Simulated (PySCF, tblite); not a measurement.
Isomers of C5H7Si (doublet state), one GFN2-xTB conformer each. Single-point energies are computed at B3LYP/pcH-1 (PySCF, gas phase, no added dispersion term), electronic only. GFN2-xTB treats the open shell by occupation alone, and not every SCF solution was tested for stability.

```csv
SMILES,GFN2-xTB relative energy (kcal/mol)
[CH2][SiH]1C=CC=C1,0.0
C[Si@H]1[C]=CC=C1,6.1
C[Si@H]1C=[C]C=C1,4.9
```

Conformers: `[CH2:1][SiH:2]1[CH:3]=[CH:4][CH:5]=[CH:6]1` (doublet state) with H–C1–Si2–C3 131° and -49°.

Question: What does B3LYP/pcH-1 give for the same structures?

Answer: 
```tsv
SMILES	B3LYP/pcH-1 E (Eh)	B3LYP/pcH-1 (kcal/mol)	GFN2-xTB (kcal/mol)	point group
[CH2][SiH]1C=CC=C1	-484.17137	0.0	0.0	Cs
C[Si@H]1C=[C]C=C1	-484.15824	8.2	4.9	–
C[Si@H]1[C]=CC=C1	-484.15460	10.5	6.1	–
```

Both levels put the same isomer lowest; measured from each level's own lowest isomer, the values differ by up to 4.4 kcal/mol (C[Si@H]1[C]=CC=C1: 6.1 against 10.5). Neighbours under 5.0 kcal/mol apart (C[Si@H]1C=[C]C=C1 and C[Si@H]1[C]=CC=C1) can change places with a better method, another conformer or zero-point energy.

Question: What happens when harmonic zero-point energies from GFN2-xTB frequencies are added?

Answer: 
```tsv
SMILES	ZPE (kcal/mol)	electronic (kcal/mol)	with ZPE (kcal/mol)
[CH2][SiH]1C=CC=C1	59.2	0.0	0.0
C[Si@H]1C=[C]C=C1	60.1	8.2	9.2
C[Si@H]1[C]=CC=C1	60.4	10.5	11.7
```

The zero-point energies span 1.2 kcal/mol. The order is unchanged.

Wall times with 13 atoms in the input: PySCF (3 runs), 31 to 42 s each. They ran on one thread of Arm Neoverse V2 or Intel Xeon 6975P-C. The times give a sense of scale. The hosts were shared, so the times are rough.
